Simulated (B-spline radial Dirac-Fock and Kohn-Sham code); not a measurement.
# Core and valence levels of Md¹⁴⁺

System: Md¹⁴⁺ in the configuration [Xe] 4f14 5d10 5f6 6s2 6p1; nuclear rms radius 5.8921 fm (A = 258).

Model: ΔSCF Dirac-Fock with Breit, self-energy and vacuum polarisation, finite nucleus, configuration average. Program: a B-spline atomic structure program. Correlation energy is missing from these numbers. Energies are counted from the vacuum level.

All terms are in eV, carry their sign (relaxation lowers the binding energy) and add up to the binding energy; ⟨r⟩ is the mean radius of the orbital in the initial state.

```csv
subshell,−ε (Koopmans),relaxation,Gaunt,retardation,self-energy,vacuum polarisation,binding energy,⟨r⟩ (bohr)
K,146946.6,-108.41,-741.17,72.25,-505.10,146.17,145810.4,0.012
L1,28899.4,-62.39,-95.27,7.73,-88.45,25.15,28686.1,0.049
L2,27949.0,-69.05,-159.03,13.77,-12.38,4.19,27726.5,0.039
L3,21785.1,-60.74,-95.09,23.95,-8.24,-0.70,21644.3,0.050
M1,7802.6,-33.46,-19.83,1.71,-20.77,5.98,7736.2,0.127
M2,7366.5,-35.36,-32.55,2.23,-3.47,1.11,7298.4,0.119
M3,5899.1,-30.83,-18.94,5.03,-2.28,-0.23,5851.9,0.139
M4,5227.9,-34.91,-14.42,1.48,1.20,-0.26,5181.0,0.120
M5,4950.2,-33.50,-10.24,1.61,0.53,-0.24,4908.3,0.126
N1,2339.0,-13.83,-4.92,0.44,-5.72,1.66,2316.6,0.274
N2,2134.9,-14.13,-8.11,0.53,-0.85,0.30,2112.6,0.271
N3,1729.7,-11.87,-4.27,1.27,-0.54,-0.08,1714.2,0.309
N4,1410.1,-12.34,-2.66,0.23,0.38,-0.09,1395.6,0.302
N5,1338.1,-11.71,-1.62,0.28,0.21,-0.08,1325.2,0.313
N6,916.8,-12.96,-0.23,-0.09,0.36,-0.07,903.9,0.296
N7,897.0,-12.62,0.25,-0.08,0.29,-0.06,884.8,0.301
O1,759.7,-3.99,-1.27,0.11,-1.55,0.45,753.5,0.556
O2,671.8,-3.84,-2.02,0.12,-0.19,0.07,665.9,0.572
O3,564.3,-2.91,-1.00,0.33,-0.11,-0.03,560.5,0.645
O4,431.4,-2.54,-0.48,0.04,0.12,-0.03,428.6,0.691
O5,414.7,-2.31,-0.25,0.06,0.08,-0.03,412.3,0.714
"O6,7",264.0,-1.50,0.11,-0.02,0.08,-0.02,262.7,0.847
P1,300.2,-0.59,-0.36,0.03,-0.45,0.13,299.0,1.084
"P2,3",251.4,-0.36,-0.38,0.08,-0.03,0.00,250.7,1.271
```

For the deepest level, K (1s), the Breit terms make up -0.459 % of the binding energy, QED -0.246 % and orbital relaxation -0.074 %.

Spin-orbit splittings: 2p 6082.2 eV, 3p 1446.5 eV, 3d 272.7 eV, 4p 398.4 eV, 4d 70.39 eV, 4f 19.08 eV, 5p 105.4 eV, 5d 16.31 eV.

Going to the tabulated ground configuration of the next ion removes an electron from P2,3 (6p), computed at 250.7 eV. NIST lists 282 ± 14 eV as the ionisation energy of this species (theoretical), +31.29 eV from the computed value. Where a p, d or f shell is open in either ion the computed value averages over both j values and all terms, while the table refers to the lowest levels; that difference holds spin-orbit splitting (largest in heavy or highly charged ions), term energies where several electrons share open shells, and correlation, and it can reach 10 % or more.
